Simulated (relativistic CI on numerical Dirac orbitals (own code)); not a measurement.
**Slater and spin-orbit integrals, Es85+**

Method of calculation: Dirac-Coulomb-Breit CI, orbitals from a KLI potential per configuration, QED by a radiative potential, unscaled Slater integrals (own radial code, finite nucleus).

Slater integrals F^k, G^k are unscaled and averaged over j, outside the closed core [Ne]; ζ comes from projecting the Hamiltonian with its Breit term on Σ l·s of the shell.

- 3s²3p²: F^2(3p,3p) = 760510, ζ(3p) = 8.2355e+06 cm⁻¹; <r>(3p) = 0.1251, <r^2>(3p) = 0.01831 (bohr units).
- 3s²3p3d: ζ(3p) = 8.2342e+06, F^2(3p,3d) = 776270, G^1(3p,3d) = 807740, G^3(3p,3d) = 542930, ζ(3d) = 1.0008e+06 cm⁻¹; <r>(3p) = 0.1252, <r^2>(3p) = 0.01832, <r>(3d) = 0.1134, <r^2>(3d) = 0.01483 (bohr units).
- 3s3p³: F^2(3p,3p) = 760400, G^1(3s,3p) = 987940, ζ(3p) = 8.2368e+06 cm⁻¹; <r>(3s) = 0.1233, <r^2>(3s) = 0.01751, <r>(3p) = 0.1251, <r^2>(3p) = 0.01831 (bohr units).

Averages of the first 10 configurations, taken without configuration mixing, which lowers the lowest level and can move excited configurations by several eV; other configurations of the list can lie among them:

```csv
Configuration,Parity,States,Average energy above the lowest level (eV)
3s²3p²,even,15,2035.6
3s²3p3d,odd,60,3064.6
3s3p³,odd,40,3343.9
3s²3d²,even,45,4106.6
3p⁴,even,15,4686.8
3s3p²3d,even,300,4357.8
3p²3d²,even,675,6697.5
3s3p3d²,odd,540,5384.7
3p³3d,odd,200,5685.7
3s²3d4s,even,20,8362.6
```

The run behind this took 0.71 s on one thread (processor not recorded).
